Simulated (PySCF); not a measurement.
Molecule: dimethylselenide (SMILES C[Se]C).

Atoms are numbered as in `[CH3:1][Se:2][CH3:3]`. Hydrogens are named by the atom that carries them.

Geometry PBE0-D3(BJ)/def2-SVP throughout; GIAO in PySCF 2.14.0 with density-fitted response routines, gas phase, one conformer, non-relativistic; equivalent atoms averaged; basis pcSseg-2.

(1) How do the absolute shieldings σ depend on the functional? (ppm; last column core-seconds on shared hosts with different chips, so compare them loosely; the GGAs took longer than the global hybrids here, which isn't the general rule, and the cause wasn't traced)

(2) Which nucleus moves most, in ppm?

Results:

(1) 
| functional | kind | C1/C3 | Se2 | H(C1)/H(C3) | core-s |
| --- | --- | --- | --- | --- | --- |
| HF | Hartree–Fock | 177.9 | 1915.6 | 29.94 | 6.9 |
| LDA | LDA | 162.7 | 1672.9 | 28.87 | 14 |
| PBE | GGA | 161.2 | 1677.4 | 29.27 | 16 |
| BLYP | GGA | 155.6 | 1596.6 | 29.41 | 17 |
| BP86 | GGA | 160.9 | 1670.0 | 29.34 | 16 |
| OPBE | GGA | 166.5 | 1741.3 | 29.36 | 15 |
| KT2 | GGA | 165.0 | 1730.5 | 29.25 | 16 |
| KT3 | GGA | 163.1 | 1699.4 | 29.43 | 16 |
| B97-D | GGA | 159.5 | 1637.0 | 29.45 | 15 |
| B3LYP | global hybrid | 161.3 | 1674.9 | 29.50 | 12 |
| PBE0 | global hybrid | 167.6 | 1765.9 | 29.43 | 12 |
| mPW1PW91 | global hybrid | 166.7 | 1753.5 | 29.48 | 12 |
| WP04 | global hybrid | 152.8 | 1552.8 | 29.84 | 15 |
| B97-2 | global hybrid | 166.0 | 1736.2 | 29.52 | 15 |
| BHandHLYP | global hybrid | 168.2 | 1771.0 | 29.64 | 15 |
| CAM-B3LYP | range-separated hybrid | 166.7 | 1709.8 | 29.54 | 21 |
| wB97X-D | range-separated hybrid | 169.1 | 1743.5 | 29.62 | 37 |
| LC-wPBE | range-separated hybrid | 175.0 | 1792.2 | 29.68 | 28 |

(2) Se2 (selenium bonded to 2 C): from 1552.8 ppm with WP04 to 1915.6 ppm with HF. The smallest spread is 1.07 ppm, at H(C1)/H(C3). Proton shifts span only some 12 ppm, so a few tenths of a ppm matter as much there as several ppm in carbon.

Relativistic effects, spin–orbit coupling among them, are left out; they matter for Se and for the light atoms bonded to it.

Hardware for the timed runs behind this: one thread of Arm Neoverse V1 or Intel Xeon 6975P-C. The machines were shared with other jobs.
